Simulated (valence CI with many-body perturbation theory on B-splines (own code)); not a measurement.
# Hyperfine factors and g values of Ac⁸²⁺

Computed by configuration interaction combined with many-body perturbation theory (CI+MBPT): five valence electrons over a frozen Dirac-Fock core [He], a basis of 9 s, 9 p, 8 d, 6 f, 3 g, 1 h functions for each j, with the one-electron correlation potential Σ1, the two-electron term Σ2, the three-electron term Σ3, Breit, model QED; selected CI, second order for the rest (own B-spline code, finite nucleus).

The last digits are not significant, and no measured levels were compared; by estimate large intervals hold to a few tenths of a per cent, small ones and those within an open d or f shell to about a per cent. Among the levels kept, up to 1200 cm⁻¹ of a level comes from second order outside the variational space, and about a tenth of that is noise between levels of different J, which matters for small intervals.

A/g_I is the dipole constant over the nuclear g factor μ/I (μ in nuclear magnetons, uniformly magnetised nucleus), B/Q the quadrupole constant per barn. Both hold the static response of the core; the bare values leave it out. Large factors of s and p1/2 electrons are usually good to 5 to 10 %; those of open d and f shells near neutrality can be off by tens of per cent, and small factors of p3/2, d and f electrons come from cancelling terms and can be off by a factor of two or in sign, in half-filled shells by more. B is blank for J = 1/2, where it vanishes, and for nearly pure S terms. Energies count from the lowest level.

Levels are named by their leading jj configuration (3d3/2^4 stands for four electrons in 3d with j = 3/2), which in mixed levels can hold well under half, so a name can repeat and another be missing. Letters in brackets count levels of one name in rising energy.

```csv
Level,E (eV),g,A/g_I (MHz),A/g_I bare,B/Q (MHz/b),B/Q bare
(2s^2 2p1/2^2 2p3/2) J=3/2,0,1.288,1520000,1550000,3080000,3080000
(2s^2 2p1/2 2p3/2^2) J=3/2,3348,1.419,-2110000,-2060000,100000,100000
(2s^2 2p1/2 2p3/2^2) J=5/2,3370,1.142,5180000,5190000,-5550,-5560
(2s^2 2p1/2 2p3/2^2) J=1/2,3443,0.588,1.97e+07,1.97e+07,,
(2s 2p1/2^2 2p3/2^2) J=5/2,3820,1.417,1.27e+07,1.26e+07,239000,240000
(2s 2p1/2^2 2p3/2^2) J=1/2,3959,1.948,5.75e+07,5.69e+07,,
(2s 2p1/2^2 2p3/2^2) J=3/2,3960,1.152,-9700000,-9530000,-203000,-203000
(2s^2 2p3/2^3) J=3/2,6804,1.274,1550000,1580000,-3190000,-3200000
(2s 2p1/2 2p3/2^3) J=3/2 [a],7208,1.578,1.28e+07,1.27e+07,-2440000,-2450000
(2s 2p1/2 2p3/2^3) J=5/2,7251,1.265,1.64e+07,1.63e+07,-3370000,-3380000
(2s 2p1/2 2p3/2^3) J=1/2,7345,1.316,-2.33e+07,-2.30e+07,,
(2s 2p1/2 2p3/2^3) J=3/2 [b],7349,0.978,135000,223000,-1120000,-1120000
(2p1/2^2 2p3/2^3) J=3/2,7870,1.281,1460000,1520000,-3120000,-3120000
(2s 2p3/2^4) J=1/2,10723,1.888,5.79e+07,5.73e+07,,
(2p1/2 2p3/2^4) J=1/2,11259,0.588,1.98e+07,1.97e+07,,
(2s^2 2p1/2^2 3s) J=1/2,12673,1.975,1.66e+07,1.65e+07,,
(2s^2 2p1/2^2 3p1/2) J=1/2,12816,0.633,5950000,5930000,,
(2s^2 2p1/2^2 3p3/2) J=3/2,13820,1.312,457000,468000,967000,968000
(2s^2 2p1/2^2 3d3/2) J=3/2,13932,0.775,264000,264000,175000,176000
(2s^2 2p1/2^2 3d5/2) J=5/2,14182,1.180,91700,91700,175000,176000
(2s^2 2p1/2 2p3/2 3s) J=3/2 [a],16049,1.637,2790000,2790000,2010000,2010000
(2s^2 2p1/2 2p3/2 3s) J=1/2,16062,1.279,-9590000,-9480000,,
(2s^2 2p1/2 2p3/2 3s) J=5/2,16067,1.283,8230000,8210000,3050000,3060000
(2s^2 2p1/2 2p3/2 3s) J=3/2 [b],16077,0.927,4760000,4790000,1750000,1760000
(2s^2 2p1/2 2p3/2 3p1/2) J=1/2,16189,1.720,-6040000,-5960000,,
(2s^2 2p1/2 2p3/2 3p1/2) J=3/2 [a],16195,1.106,3770000,3780000,619000,620000
(2s^2 2p1/2 2p3/2 3p1/2) J=5/2,16207,1.018,6100000,6100000,3040000,3040000
(2s^2 2p1/2 2p3/2 3p1/2) J=3/2 [b],16269,1.281,2370000,2400000,3090000,3100000
(2s 2p1/2^2 2p3/2 3s) J=5/2,16469,1.560,1.57e+07,1.56e+07,3110000,3110000
(2s 2p1/2^2 2p3/2 3s) J=3/2 [a],16508,1.391,1.76e+07,1.75e+07,1660000,1660000
(2s 2p1/2^2 2p3/2 3s) J=1/2,16595,0.819,-2.22e+07,-2.19e+07,,
(2s 2p1/2^2 2p3/2 3s) J=3/2 [b],16608,1.358,-5110000,-5000000,2220000,2220000
(2s 2p1/2^2 2p3/2 3p1/2) J=5/2,16624,1.295,1.36e+07,1.35e+07,3060000,3070000
(2s 2p1/2^2 2p3/2 3p1/2) J=3/2 [a],16625,1.622,1.76e+07,1.75e+07,2150000,2150000
(2s 2p1/2^2 2p3/2 3p1/2) J=1/2,16737,1.258,-1.87e+07,-1.84e+07,,
(2s 2p1/2^2 2p3/2 3p1/2) J=3/2 [b],16738,0.950,-6490000,-6360000,1710000,1710000
(2s^2 2p1/2 2p3/2 3p3/2) J=5/2 [a],17183,1.395,-1610000,-1580000,3330000,3340000
(2s^2 2p1/2 2p3/2 3p3/2) J=1/2 [a],17187,1.544,-5320000,-5280000,,
(2s^2 2p1/2 2p3/2 3p3/2) J=3/2 [a],17192,1.089,6590000,6590000,-1930000,-1930000
(2s^2 2p1/2 2p3/2 3p3/2) J=7/2,17197,1.197,3690000,3700000,4050000,4050000
```

(1) Take the isotope of mass number 227, with I = 3/2, μ = 1.1 μN and Q = 1.74 b. What is the hyperfine structure of (2s^2 2p3/2^3) J=3/2?

## Answers

(1) From the table A = 1140000 MHz, B = -5550000 MHz. Shifts from the centre of gravity in MHz: F = 0: -1.12e+07, F = 1: -4520000, F = 2: 3310000, F = 3: 1180000.

The calculation behind this took 91 s on one thread of AMD EPYC 9R45 (Zen 5). The host was shared, so the time is rough.
